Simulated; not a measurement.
`CC(C)(C)C[SiH3]` + `OB(O)O` → `OB(O)OC[SiH3]` + `CC(C)C`  (substitution at a C–C bond)

Program: an electronic-structure code. Geometries: PBE0-D4/def2-TZVP. ΔE: electronic, gas phase. CCSD(T)/CBS adds triple-zeta CCSD(T) − MP2 to the extrapolated MP2 energy (def2 sets, frozen cores). This one scheme is used for every species. Functionals use def2-TZVPP. B3LYP here is the variant with VWN-RPA as its local correlation; programs differ in this. One conformer a species, not always the lowest.

```json
{"level": "PBE0-D4", "ΔE (kJ/mol)": "80.5", "difference from CCSD(T)/CBS": "-5.1"}
{"level": "B3LYP-D4", "ΔE (kJ/mol)": "72.7", "difference from CCSD(T)/CBS": "-12.9"}
{"level": "ωB97M-V", "ΔE (kJ/mol)": "80.9", "difference from CCSD(T)/CBS": "-4.7"}
{"level": "B2PLYP", "ΔE (kJ/mol)": "71.4", "difference from CCSD(T)/CBS": "-14.2"}
{"level": "PBE", "ΔE (kJ/mol)": "67.4", "difference from CCSD(T)/CBS": "-18.2"}
{"level": "r2SCAN", "ΔE (kJ/mol)": "75.9", "difference from CCSD(T)/CBS": "-9.7"}
{"level": "PBE0", "ΔE (kJ/mol)": "72.7", "difference from CCSD(T)/CBS": "-12.9"}
{"level": "B3LYP", "ΔE (kJ/mol)": "59.0", "difference from CCSD(T)/CBS": "-26.6"}
{"level": "MP2/def2-TZVPP", "ΔE (kJ/mol)": "94.7", "difference from CCSD(T)/CBS": "9.1"}
{"level": "CCSD/def2-TZVPP", "ΔE (kJ/mol)": "81.3", "difference from CCSD(T)/CBS": "-4.3"}
{"level": "CCSD(T)/def2-TZVPP", "ΔE (kJ/mol)": "84.4", "difference from CCSD(T)/CBS": "-1.2"}
{"level": "HF/def2-QZVPP", "ΔE (kJ/mol)": "57.5", "difference from CCSD(T)/CBS": "-28.1"}
{"level": "MP2/def2-QZVPP", "ΔE (kJ/mol)": "95.1", "difference from CCSD(T)/CBS": "9.5"}
{"level": "SCS-MP2/def2-QZVPP", "ΔE (kJ/mol)": "84.9", "difference from CCSD(T)/CBS": "-0.7"}
{"level": "HF/CBS(def2)", "ΔE (kJ/mol)": "57.4", "difference from CCSD(T)/CBS": "-28.2"}
{"level": "MP2/CBS(def2)", "ΔE (kJ/mol)": "95.9", "difference from CCSD(T)/CBS": "10.3"}
{"level": "CCSD(T)/CBS", "ΔE (kJ/mol)": "85.6", "difference from CCSD(T)/CBS": "0"}
```

Largest T1 diagnostic among the species: 0.012.

From PBE to PBE0 (25 % exact exchange), in def2-TZVPP and without D4, ΔE moves by +5.3 kJ/mol. The D4 term adds +13.8 kJ/mol with B3LYP and +7.7 kJ/mol with PBE0; it sums over pairs of atoms, weighted by their polarisabilities, and B3LYP, whose exchange is more repulsive, gets the larger term.

CCSD(T)/CBS has its own doubt, a few kJ/mol and more with outer-core shells, so smaller differences from it don't rank the levels.

Wall-clock times of runs on species here (7 to 20 atoms): PBE0-D4/def2-TZVPP single point (4 runs), 1.3 to 4.3 s each on 2 to 4 threads, plus one NVIDIA H100 GPU for 2 of the runs; B97M-V/def2-TZVPP single point (2 runs), 3.7 to 7 s each on 2 to 4 threads, plus one NVIDIA H100 GPU for one of the runs; PBE0-D4/def2-TZVP relaxation (4 runs), 7 to 22 s each on 2 to 4 threads, plus one NVIDIA H100 GPU for 2 of the runs; PBE0-D4/def2-TZVP vibrational analysis, 83 s on 4 threads. They ran on AMD EPYC 7R13 or Intel Xeon 6975P-C. The hosts and some GPUs were shared with other jobs. The program was a development build.
